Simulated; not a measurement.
The ruthenium ion Ru7+, configuration [Ar] 3d10 4s2 4p5.75 4d1 4f0.25 (fractional occupations, a model configuration).

Method: scalar-relativistic Kohn-Sham, LDA (Slater exchange, Perdew-Zunger correlation), spin-polarised, spherical densities, finite nucleus; open shells are filled with parallel spins first (spin-orbit coupling, left out, can overturn this in heavy ions); Fermi nuclear charge, rms radius 4.4809 fm; computed with a radial shooting solver on a logarithmic mesh with Libxc functionals.

Energy parts (hartree):
part                        energy
total                  -4513.22773
kinetic                 4666.39703
electron-nucleus      -10735.93541
Hartree                 1681.31368
exchange-correlation    -125.00303

Orbitals (lengths in bohr, moments of r in powers of bohr; r(max) is where P^2 peaks; r(90%) holds 90 % of the orbital's charge):
orbital	occ.	eigenvalue (hartree)	r(90%)	<1/r>	r(max)
1s up	1	-809.3640	0.0600	45.82	0.02174
1s down	1	-809.3617	0.0600	45.82	0.02174
2s up	1	-120.0959	0.225	10.36	0.1231
2s down	1	-120.0861	0.225	10.36	0.1231
2p up	3	-108.0857	0.207	10.05	0.09826
2p down	3	-108.0771	0.207	10.05	0.09826
3s up	1	-24.58261	0.594	3.595	0.3618
3s down	1	-24.57342	0.594	3.595	0.3618
3p up	3	-20.63592	0.608	3.427	0.3547
3p down	3	-20.62592	0.607	3.427	0.3547
3d up	5	-14.27553	0.609	3.204	0.2999
3d down	5	-14.26339	0.609	3.204	0.2999
4s up	1	-6.74362	1.40	1.413	0.8967
4s down	1	-6.69073	1.40	1.415	0.8956
4p up	3	-5.57036	1.52	1.295	0.9513
4p down	2.75	-5.51609	1.52	1.297	0.9501
4d up	1	-3.80402	1.81	1.081	1.073
4d down	0	-3.74939	1.81	1.081	1.072
4f up	0.25	-2.14356	2.52	0.7276	1.383
4f down	0	-2.09526	2.55	0.7223	1.391
5s up	0	-2.81922	2.82	0.6725	1.942
5s down	0	-2.78103	2.84	0.6682	1.947
5p up	0	-2.42781	3.09	0.6165	2.119
5p down	0	-2.39391	3.11	0.6115	2.128
5d up	0	-1.83792	3.69	0.5239	2.531
5d down	0	-1.81244	3.73	0.5179	2.551
5f up	0	-1.25513	4.87	0.4041	3.394
5f down	0	-1.23927	4.93	0.3998	3.442

The highest occupied level is 4f up at -58.329 eV. The configuration is held as typed, so some empty levels lie below it. The electron density at the nucleus is 1.12e+05 e/bohr^3 (large components only). The spin density at the nucleus is -1.3357 e/bohr^3 (1s -0.1737, 2s -0.3195, 3s -0.0948, 4s -0.7477). Summed over all electrons, <r^2> = 15.14 bohr^2, which gives a Langevin (diamagnetic) susceptibility term of -12 x 10^-6 cm^3/mol. The density falls to 0.001 e/bohr^3 at r = 2.62 bohr. Spin moment in Bohr magnetons: 1.5.

The calculation behind this took 0.29 s of wall time on one thread (processor not recorded).
